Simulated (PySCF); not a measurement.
# Telling isomers of C$_{7}$H$_{11}$OP apart by NMR

PySCF 2.14.0 with density-fitted response routines calculation with shieldings: GIAO PBE0/pcSseg-1 and PBE0-D3(BJ)/def2-SVP structure; one conformer, equivalent nuclei averaged, no relativistic terms, no solvent.

Referencing at the same level of theory: 1H (σ = 31.27 ppm) and 13C (σ = 184.41 ppm) vs TMS. Splittings of carbon signals by F and P are missing where no couplings were computed. Where no couplings were computed, multiplicities follow the n + 1 count of equivalent neighbours, and m marks all less simple cases (inequivalent or close neighbours, rings, F or P nearby). Shifts are as computed. Against solution values, carbons near 30 ppm lie about +2 ppm off and those near 130 ppm about +5 ppm. Of 1309 compounds with measured shifts, 239 miss one by over three times the rms of a fit or turn the order of signals round; such compounds aren't used in these exercises.

(1) Tabulate the signals of `Cc1pcoc1C(C)C`, `COc1cc(C)[pH]c1C` and their relative energies.

(2) What is the quickest way to tell Cc1pcoc1C(C)C from COc1cc(C)[pH]c1C?

Results:

(1) 
```tsv
SMILES	carbon types	δC	δH	E rel. (kcal/mol)
Cc1pcoc1C(C)C	2×C 2×CH 3×CH3	184.1, 168.1, 134.1, 29.7, 22.7, 12.9	8.47 (m, 1H), 2.90 (sept, 1H), 2.29 (m, 3H), 1.25 (d, 6H)	0.0
COc1cc(C)[pH]c1C	3×C 1×CH 3×CH3	162.1, 153.7, 131.3, 113.5, 56.3, 20.7, 12.2	6.58 (m, 1H), 5.07 (m, 1H), 3.72 (s, 3H), 2.29 (m, 3H), 2.03 (m, 3H)	17.7
```

Energies are electronic energies at PBE0/pcSseg-1 on these geometries, without zero-point or thermal terms, each for the one conformer computed, which needn't be the lowest.

(2) Count the carbon signals: 6 against 7. The first has an sp3 CH on an aromatic ring at 29.7 ppm, the second a unsaturated ring CH at 131.3 ppm. Their most deshielded carbons lie at 184.1 and 162.1 ppm. In the proton spectra the most deshielded non-exchanging signals are 8.47 (m, 1H) and 6.58 (m, 1H).

Time and hardware: of two timed runs behind this (PBE0/pcSseg-1 NMR shielding; inputs of 20 atoms), the shorter took 52 s of wall time and the longer 55 s, on one thread of Arm Neoverse V1. The hosts were shared with other jobs, which can slow a run.
